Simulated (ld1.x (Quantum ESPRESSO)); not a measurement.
# tin: ultrasoft pseudisation with PBEsol, fully relativistic reference atom.

| Quantity | Value |
| --- | --- |
| Element | Sn |
| Generator | ld1.x (Quantum ESPRESSO) 7.5 |
| Type | ultrasoft |
| Functional | PBEsol |
| Relativity | fully relativistic |
| Frozen core | [Kr] |
| Valence charge | 14 |
| Reference configuration | 4d10 5s1.75 5p2.25 |
| Partial waves | 5s (bound): rcut 1.45, rcutus 1.90 bohr; 5s channel at -0.35 Ry: rcut 1.45, rcutus 1.90 bohr; 5p (bound): rcut 2.00, rcutus 2.35 bohr; 5p channel at 2.05 Ry: rcut 2.00, rcutus 2.35 bohr; 4d (bound): rcut 1.75, rcutus 1.85 bohr; 4d channel at -0.9 Ry: rcut 1.75, rcutus 1.85 bohr; 4f channel at 0.4 Ry: rcut 2.05, rcutus 2.80 bohr; 4f channel at 0.95 Ry: rcut 2.05, rcutus 2.80 bohr |
| Local potential | all-electron potential smoothed inside 2.20 bohr (lloc = -1) |
| Core correction | none |
| Augmentation charge | PSQ, inside the norm-conserving radii |

Open shells are filled in proportion to 2j + 1 (rel_dist='average').

Calculated quality:

```
Cutoffs needed                            : 35 Ry and 55 Ry (the cutoffs (Ry, on a coarse ladder) from which the occupation-weighted sum of valence levels, in a spherical-Bessel basis at the reference potential, stays within 10 and 1 mRy of its value at 400 Ry)
Ghost test                                : no extra level below or beside the all-electron valence levels (s, p1/2, p3/2, d3/2, d5/2, f5/2, f7/2 tested) (spherical-Bessel basis up to 400 Ry, 20 bohr box)
Largest excitation error                  : -38 meV (all-electron minus pseudo) for 4d9 5s2 5p3, out of 7 test configurations
Lowest eigenvalue of the overlap operator : 0.24 (d3/2 channel)
Density cutoff estimated by the generator : 202 Ry
```

Generation and tests took about 3 s on one core of a shared server CPU.
